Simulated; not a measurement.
`N[SiH2][Si](N)(O)O` + `CCN` → `CC(N)[SiH2]N` + `N[SiH](O)O`  (formal exchange of groups at the Si–Si bond)

Isolated molecules relaxed with PBE0-D4/def2-TZVP; ΔE leaves out vibrations. CCSD(T)/CBS is the MP2 limit (def2-TZVPP, def2-QZVPP) plus CCSD(T) − MP2 in def2-TZVPP, frozen cores. This one scheme is used for every species. DFT in def2-TZVPP. Each species was taken in one conformer, which may not be the lowest.

`N[SiH2][Si](N)(O)O`:

```xyz
14

N    -0.809   -0.944   -2.026
Si   -0.257   -1.514   -0.489
Si    0.086    0.423    0.771
N     1.446    1.422    0.424
O     0.239   -0.035    2.343
O    -1.244    1.335    0.423
H    -0.963   -1.595   -2.780
H    -1.525   -0.234   -2.019
H     1.021   -2.251   -0.706
H    -1.170   -2.471    0.211
H     1.487    1.875   -0.477
H     2.363    1.095    0.687
H     0.540    0.634    2.962
H    -1.213    2.260    0.677
```

`CCN`:

```xyz
10

C    -1.010   -0.260   -0.252
C     0.425    0.204   -0.450
N     1.247    0.246    0.749
H    -1.563   -0.264   -1.195
H    -1.541    0.397    0.444
H    -1.040   -1.273    0.159
H     0.430    1.205   -0.893
H     0.925   -0.446   -1.175
H     1.293   -0.672    1.175
H     0.833    0.863    1.438
```

`CC(N)[SiH2]N`:

Cartesian coordinates in Å:
```
C -1.853 -0.451 -0.244
C -0.475 0.114 -0.536
N -0.397 1.503 -0.079
Si 0.864 -0.816 0.414
N 2.307 0.131 0.469
H -2.082 -0.385 0.822
H -2.628 0.103 -0.787
H -1.928 -1.498 -0.549
H -0.280 0.009 -1.617
H -1.139 2.059 -0.491
H 0.484 1.914 -0.364
H 1.217 -2.089 -0.275
H 0.317 -1.128 1.768
H 3.193 -0.317 0.301
H 2.400 0.852 1.168
```

`N[SiH](O)O`:

Cartesian coordinates in Å:
```
N -1.257 -0.046 -0.020
Si 0.405 0.272 -0.298
O 1.100 -1.146 -0.735
O 0.995 0.976 1.060
H -1.841 0.671 0.383
H -1.777 -0.596 -0.685
H 0.766 1.206 -1.381
H 0.869 -1.922 -0.222
H 0.740 0.587 1.898
```

```csv
level,ΔE (kJ/mol)
r2SCAN-D4,0.5
ωB97X-V,-1.4
```

(1) What does CCSD(T)/CBS give? (An estimate is asked.)

Largest T1 diagnostic among the species: 0.012.

## Answers

(1) The program gave: -5.2 kJ/mol. The listed levels differ from it by 5.7, 3.8 kJ/mol.

From PBE to PBE0 (25 % exact exchange), in def2-TZVPP and without D4, ΔE moves by −4.4 kJ/mol.

CCSD(T)/CBS has its own doubt, a few kJ/mol and more with outer-core shells, so smaller differences from it don't rank the levels.

Wall-clock times of runs on species here (9 to 15 atoms): PBE0-D4/def2-TZVPP single point (4 runs), 1.2 to 3.2 s each on 2 to 4 threads, plus one NVIDIA H100 GPU for one of the runs; wB97X-V/def2-TZVPP single point (4 runs), 3.1 to 8.5 s each on 2 to 4 threads, plus one NVIDIA H100 GPU for one of the runs; CCSD(T)/def2-QZVPP single point, 16 s on one NVIDIA H100 GPU, with 2 threads; PBE0-D4/def2-TZVP vibrational analysis (2 runs), 47 s to 1.7 min each on 2 threads. They ran on AMD EPYC 7R13 or Arm Neoverse V2 (where recorded). Some hosts and some GPUs were shared, and the program was a development build.
